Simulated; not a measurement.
Coulomb parameter of the 5f shell of the plutonium ion Pu3+ in the model configuration [Rn] 5f4 6d1, as a second difference U = [E(n + 0.5) + E(n - 0.5) - 2 E(n)] / (0.5)^2 with all orbitals relaxed. "Bare": the charge of the atom changes with n. "Screened": the 6d shell takes up the change at fixed total charge, which measures U(5f,5f) + U(6d,6d) - 2 U(5f,6d). Method: scalar-relativistic Kohn-Sham, PBE, spin-unpolarised, spherical densities, finite nucleus; Fermi nuclear charge, rms radius 5.8948 fm; computed with a radial shooting solver on a logarithmic mesh with Libxc functionals.

case,configuration,E - E(n) (eV)
start,[Rn] 5f4 6d1,0.000
bare +0.5,[Rn] 5f4.5 6d1,-14.368
bare -0.5,[Rn] 5f3.5 6d1,17.973
screened +0.5,[Rn] 5f4.5 6d0.5,-3.710
screened -0.5,[Rn] 5f3.5 6d1.5,4.339

U(bare) = 14.419 eV, U(screened by 6d) = 2.515 eV, against the Slater integral F0(5f,5f) = 19.882 eV with frozen orbitals.

Timing: 5 timed runs behind this took 0.17 to 0.18 s of wall time each (median 0.17 s), on one thread (processor not recorded).
